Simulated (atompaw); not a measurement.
# Building the PAW (atompaw) potential for curium (Cm) (PBEsol, scalar-relativistic).

atompaw 4.2.0.5 input, output lines left out:

```
Cm 96
GGA-PBESOL scalarrelativistic loggrid 2001 logderivrange -3 5 201
7 7 6 5 0 0
7 0 1
7 1 0
6 2 1
5 3 7
0 0 0
c
c
c
c
c
c
v
c
c
c
c
c
v
c
c
c
v
c
v
3
3.00 2.60 2.85 1.95
y
2.7
n
y
2.55
n
y
-0.2
n
y
0.3
n
custom polynom2 7 10 vanderbiltortho besselshape
4 0.5 troulliermartins
3.00
3.00
3.00
3.00
3.00
3.00
1.35
1.35
```

All-electron outer shells of the reference configuration (PBEsol, scalar-relativistic, ld1.x):

```json
{"shell": "6s", "level (eV)": "-62.57", "outermost node (bohr)": "0.72", "outermost maximum (bohr)": "1.23"}
{"shell": "6p", "level (eV)": "-32.42", "outermost node (bohr)": "0.82", "outermost maximum (bohr)": "1.49"}
{"shell": "5f", "level (eV)": "-13.24", "outermost node (bohr)": "0.40", "outermost maximum (bohr)": "0.91"}
{"shell": "7s", "level (eV)": "-9.92", "outermost node (bohr)": "1.60", "outermost maximum (bohr)": "3.11"}
{"shell": "6d", "level (eV)": "-7.87", "outermost node (bohr)": "0.98", "outermost maximum (bohr)": "2.19"}
{"shell": "7p", "level (eV)": "-5.43", "outermost node (bohr)": "2.03", "outermost maximum (bohr)": "4.20"}
```

Question: Does the generator finish with these settings?

Answer: Yes, a potential is produced.

Question: Does the potential have ghost states?

Answer: Ghost states, extra bound levels that the all-electron valence spectrum of the same l lacks: s at -19.6 eV, p at -17.0 eV. A true bound ghost makes a file unfit for plane-wave use.

Question: Is the overlap operator S = 1 + Σ q|β⟩⟨β| positive definite (Bessel basis up to 400 Ry)?

Answer: Yes: its lowest eigenvalue is 0.51 (s channel).

The atompaw run behind this needed 12 s of wall time on one thread (processor not recorded).
